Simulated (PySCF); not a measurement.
Structure problem from calculated spectra and properties.

Elements present: C, H and Se. Monoisotopic mass: 149.9948 u.

* XPS: C1s 290.2, C1s 290.6, C1s 290.6, C1s 290.7, C1s 291.1 eV [ΔSCF SCAN, pcX-2 on the ionised atom, pcseg-1 elsewhere, spin-free X2C]
* 1H NMR: chemical shifts (computed TMS as zero) by class: 5.64 (1 H), 5.39 (1 H), 5.24 (1 H), 3.50 (1 H), 1.94 (1 H), 1.70 (1 H), 1.37 (1 H), 0.93 (3 H) ppm [GIAO B3LYP/pcSseg-1]
* Triplet: lowest triplet excitation (Tamm–Dancoff): 4.19 eV [TDA B3LYP/def2-SVPD]
* Couplings: largest of the computed one-bond spin–spin couplings (means over like bonds): 13C–1H +169.4, 13C–1H +165.5, 13C–1H +162.9, 13C–1H +150.6, 13C–1H +135.2, 13C–1H +134.9, 13C–1H +132.9 (×3), 13C–13C +76.6 Hz [B3LYP/pcJ-1 (pcSseg-1 on Se), spin–dipole term left out]
* 13C NMR: chemical shifts (computed TMS as zero) by class: 148.6 (1 C), 125.1 (1 C), 52.4 (1 C), 39.8 (1 C), 16.0 (1 C) ppm [GIAO B3LYP/pcSseg-1]
* UV, strongest line: among the 10 lowest singlet transitions: S8 at 6.58 eV (188 nm, f = 0.262) [TDDFT B3LYP/def2-SVPD]
* Valence photoelectron: vertical ionisation energy: 8.63 eV [ΔSCF B3LYP/def2-SVPD]
* Dipole: 1.64 D [B3LYP/def2-SVPD]
* Rotational structure: rotational constants A, B, C: 2.980, 1.402, 1.005 GHz [PBE0-D3(BJ)/def2-SVP]
* NMR, other nuclei: isotropic shieldings of nuclei other than C and H, by class: 1572 (1 Se) ppm [GIAO B3LYP/pcSseg-1]

Gas-phase values; electronic properties from PySCF, density fitting. Levels stand in brackets. The structure is a single PBE0-D3(BJ)/def2-SVP conformer in the gas phase; no vibrational or solvent corrections. The calculation (core ionisation apart) is non-relativistic and has no spin–orbit coupling, an omission that weighs most on selenium. NMR classes are plain means over equivalent atoms (diastereotopic ones count apart unless rotation or inversion swaps them), as if these changed places fast.

Question: Which formula fits the mass and the elements?

Answer: C5H10Se (calculated 149.9948). No other formula that holds each of these elements comes within 0.0003 u with a fitting electron parity and a possible valence count.

Question: Give a SMILES that accounts for the data.

Answer: Numbering: `[CH2:1]=[CH:2][C@H:3]([SeH:4])[CH2:5][CH3:6]`. 5 carbons fall into 5 classes; from least to most shielded: alkene CH carbon [C2] (148.6 ppm), terminal =CH2 carbon [C1] (125.1 ppm), sp3 carbon bound to selenium [C3] (52.4 ppm), chain CH2 carbon [C5] (39.8 ppm), methyl carbon [C6] (16.0 ppm). Hydrogen classes from least to most shielded: 1 H on an alkene CH carbon, C2 (5.64 ppm), 1 H on a terminal =CH2 carbon, C1 (5.39 ppm), 1 H on a terminal =CH2 carbon, C1 (5.24 ppm), 1 H on an sp3 carbon bound to selenium, C3 (3.50 ppm), 1 H on a selenium bonded to C and H, Se4 (1.94 ppm), 1 H on a chain CH2 carbon, C5 (1.70 ppm), 1 H on a chain CH2 carbon, C5 (1.37 ppm), 3 H on a methyl carbon, C6 (0.93 ppm). The other shieldings belong to: 1572 ppm, selenium bonded to C and H [Se4]. The couplings run between: +169.4 Hz, terminal =CH2 carbon [C1] and its hydrogen; +165.5 Hz, terminal =CH2 carbon [C1] and its hydrogen; +162.9 Hz, alkene CH carbon [C2] and its hydrogen; +150.6 Hz, sp3 carbon bound to selenium [C3] and its hydrogen; +135.2 Hz, chain CH2 carbon [C5] and its hydrogen; +134.9 Hz, chain CH2 carbon [C5] and its hydrogen; +132.9 Hz, methyl carbon [C6] and its hydrogen (with 2 like pairs); +76.6 Hz, terminal =CH2 carbon [C1] and alkene CH carbon [C2]. The core levels belong to: C1s 290.2 eV, terminal =CH2 carbon [C1]; C1s 290.6 eV, methyl carbon [C6]; C1s 290.6 eV, alkene CH carbon [C2]; C1s 290.7 eV, chain CH2 carbon [C5]; C1s 291.1 eV, sp3 carbon bound to selenium [C3]. No core level of Se was computed. The first electron is taken from the HOMO, whose largest Löwdin shares are 0.78 on the selenium bonded to C and H, 0.09 on the sp3 carbon bound to selenium and 0.07 on the hydrogen on selenium. The optimised geometry has point group C1 and is an asymmetric top. Structure: `C=C[C@H]([SeH])CC`. Computed isomers that give other values at the same levels: `C[C@@H]1CC[Se]C1` (vertical ionisation energy: 8.04 eV); `C=CC[C@@H](C)[SeH]` (rotational constant A: 3.293 GHz; this holds for the one conformer computed); `CC[Se]C1CC1` (rotational constant A: 3.563 GHz; this holds for the one conformer computed). The assignments are read from this structure; whether some other isomer fits the data as well wasn't checked. The mirror image fits equally. NMR values of atoms bound to Se lack the spin–orbit term that these neighbours bring.

Conformer computed: `[CH2:1]=[CH:2][C@H:3]([SeH:4])[CH2:5][CH3:6]`: C1–C2–C3–Se4 -108°, C2–C3–C5–C6 -64°, H–Se4–C3–C2 -164°.

Run times: 8 timed runs behind this (inputs of 16 atoms) took 21 s to 2 min of wall time each (median 93 s), on one thread (processor not recorded). For example: B3LYP/pcSseg-1 NMR shielding, 21 s; TDDFT B3LYP/def2-SVPD (2 runs), 80 s to 2 min each; PBE0-D3(BJ)/def2-SVP geometry optimisation (3 runs), 1.8 min each. Each time covers all that its run computed.
